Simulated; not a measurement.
Cost and result up the ladder for cis-RuBr2(CO)4 (RuC₄Br₂O₄) (11 atoms). Total charge 0; singlet. Geometry: PBE-D4/def2-SVP.

```xyz
11

Ru    0.107   -0.042    0.056
Br    2.040   -1.562   -0.704
C    -1.280    1.092    0.698
O    -2.117    1.779    1.095
Br    1.181    0.304    2.368
C    -0.616   -0.351   -1.677
O    -1.048   -0.544   -2.729
C    -0.619   -1.685    0.850
O    -0.978   -2.657    1.340
C     1.293    1.422   -0.503
O     2.037    2.243   -0.794
```

Hardware A = 2 threads of AMD EPYC 7R13 on a shared host and a share (18 GiB) of an NVIDIA H100 80GB HBM3; B = 2 threads of AMD EPYC 7R13 on a shared host. Times are rough, and most runs start from the orbitals of an earlier one. r2SCAN0-D4/def2-TZVP serves as the yardstick here, not as an exact answer. Differences are given only for rows in sets of like size (and for xTB, whose basis is part of the method), since another set adds its own error. Binding counts from free atoms at the same level (Ru quintet, Br doublet, C triplet, O triplet; other spins of the atoms weren't run), without zero-point energy or a counterpoise term.

In the def2 sets Ru takes a core potential; there is no spin–orbit coupling. HSE06 is defined as in plane-wave codes, on full-range PBE exchange. Correlated methods freeze 26 core orbitals; core or outer-core shells of Ru, Br are correlated, in sets that lack core-valence functions. The rows differ in basis, and correlated rows in double-zeta sets carry the largest basis error.

Correlated methods converge slowly with the basis, most of all in double-zeta sets.

```
                                  level  functions  binding energy per atom (eV)  difference from r2SCAN0-D4/def2-TZVP (eV)                         remarks
                   PBE0-D4/def2-SVP [B]        207                          5.32                                          –                               –
                   PBE-D4/def2-TZVP [A]        384                          5.61                                       0.59                               –
                   CCSD(T)/def2-SVP [A]        207                          5.04                                          –                               –
                      MP2/def2-TZVP [A]        384                          5.53                                       0.50  test for broken spin undecided
                 HSE06-D4/def2-TZVP [A]        384                          5.26                                       0.23                               –
               r2SCAN0-D4/def2-TZVP [A]        384                          5.03                                       0.00                               –
                    PBE-D4/def2-SVP [B]        207                          5.71                                          –                               –
    PBE0-D4/def2-TZVP (with forces) [A]        384                          5.25                                       0.22                               –
                r2SCAN-D4/def2-TZVP [A]        384                          5.34                                       0.31                               –
                  RPA@PBE/def2-TZVP [A]        384                          4.82                                      -0.21                               –
LDA (SPW92)/def2-TZVP (with forces) [A]        384                          6.41                                       1.38                               –
```

Q: Estimate how long each takes.

A: PBE-D4/def2-TZVP [A] 3.1 s; HSE06-D4/def2-TZVP [A] 3.2 s; r2SCAN-D4/def2-TZVP [A] 3.3 s; LDA (SPW92)/def2-TZVP (with forces) [A] 3.7 s; r2SCAN0-D4/def2-TZVP [A] 4.9 s; PBE0-D4/def2-TZVP (with forces) [A] 6 s; MP2/def2-TZVP [A] 7 s; PBE-D4/def2-SVP [B] 7.5 s; RPA@PBE/def2-TZVP [A] 10 s; CCSD(T)/def2-SVP [A] 14 s; PBE0-D4/def2-SVP [B] 16 s. On shared hardware such times vary by a factor of up to 3.
